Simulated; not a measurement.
The gradient vanishes at this geometry of Ge2H8Si2 (point group Ci).

```xyz
12

Si    -0.7678     0.7681     0.0004
Si     0.7678    -0.7682    -0.0009
Ge     3.0799    -0.2144     0.0965
Ge    -3.0799     0.2144    -0.0964
H     -0.4366     2.0402     0.7180
H      0.4368    -2.0402    -0.7186
H      3.8316    -1.2032     1.0218
H      3.7415    -0.2714    -1.3028
H      3.2255     1.2132     0.6713
H     -3.8319     1.2031    -1.0216
H     -3.2259    -1.2133    -0.6708
H     -3.7410     0.2717     1.3032
```
Charge 0, spin multiplicity 1.

**Question.** A frequency calculation with PBE/def2-TZVP, restricted as run follows. What does it show?

**Answer.** Minimum. Vibrational wavenumbers (cm⁻¹): 47, 53, 78, 79, 90, 199 (the lowest ones). Another start of this set ends 17.1 kcal/mol lower at this level ([SiH3][Ge]([SiH3])=[GeH2]; Cs).
